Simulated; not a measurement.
Reactions of CH₇BSSi₂ (`[SiH3][SiH2]BC=S`).

Program: an electronic-structure code. Geometries: PBE0-D4/def2-TZVP. ΔE: electronic, gas phase. CBS: MP2 limit from def2 TZ/QZ plus the TZ coupled-cluster correction, frozen cores. This one scheme is used for every species. For Ga, Ge outer-core shells are correlated without core-valence functions, which leaves a few kJ/mol of doubt a bond. Scalar relativity is left out up to krypton. Each species was taken in one conformer, which may not be the lowest. Close contacts that the SMILES don't draw, and that count in the energies: S···B 2.18 Å in `[SiH3][SiH2]BC=S`; S···B 2.17 Å in `BC=S`.

```tsv
reaction	CCSD(T)/CBS(def2) (eV)
`[SiH3][SiH2]BC=S` + `N[SiH2]F` → `F[SiH2]N[SiH2][SiH3]` + `BC=S`	-0.45
`[SiH3][SiH2]BC=S` + `CNB(C)N` → `CNBC=S` + `CB(N)[SiH2][SiH3]`	?
`[SiH3][SiH2]BC=S` + `[NH2][AlH2]` → `[AlH2][NH][SiH2][SiH3]` + `BC=S`	-0.46
`[SiH3][SiH2]BC=S` + `C[SiH2][GeH3]` → `[SiH3][SiH2][SiH2][GeH3]` + `CBC=S`	?
`[SiH3][SiH2]BC=S` + CH₃NH₂ → `CN[SiH2][SiH3]` + `BC=S`	-0.36
`[SiH3][SiH2]BC=S` + `O[SiH2][SiH2][GeH3]` → `[SiH3][SiH2][SiH2][SiH2][GeH3]` + `OBC=S`	?
`[SiH3][SiH2]BC=S` + `OC=S` → `S=COC=S` + `B[SiH2][SiH3]`	0.87
`[SiH3][SiH2]BC=S` + `O[CH2][GaH2]` → `OBC=S` + `[SiH3][SiH2][CH2][GaH2]`	-2.71
`[SiH3][SiH2]BC=S` + `C[SiH2]N` → `C[SiH2]NC=S` + `B[SiH2][SiH3]`	0.10
```

**Question.** Fill in the missing values. (Best estimate.)

**Answer.** The calculation gave: `[SiH3][SiH2]BC=S` + `CNB(C)N` → `CNBC=S` + `CB(N)[SiH2][SiH3]`: -0.41 eV; `[SiH3][SiH2]BC=S` + `C[SiH2][GeH3]` → `[SiH3][SiH2][SiH2][GeH3]` + `CBC=S`: -0.17 eV; `[SiH3][SiH2]BC=S` + `O[SiH2][SiH2][GeH3]` → `[SiH3][SiH2][SiH2][SiH2][GeH3]` + `OBC=S`: -0.71 eV.

Largest T1 diagnostic: 0.021, for `BC=S`.

Wall times of runs on species here (5 to 17 atoms): PBE0-D4/def2-TZVP relaxation (24 runs), 4.4 s to 2.7 min each on 2 to 8 threads, plus one NVIDIA H100 GPU for one of the runs; PBE0-D4/def2-TZVP vibrational analysis (14 runs), 20 s to 2.9 min each on 2 to 8 threads. They ran on various AMD EPYC, Arm Neoverse and Intel Xeon processors (where recorded). Some hosts and some GPUs were shared, so the times are rough. The program was a development build.
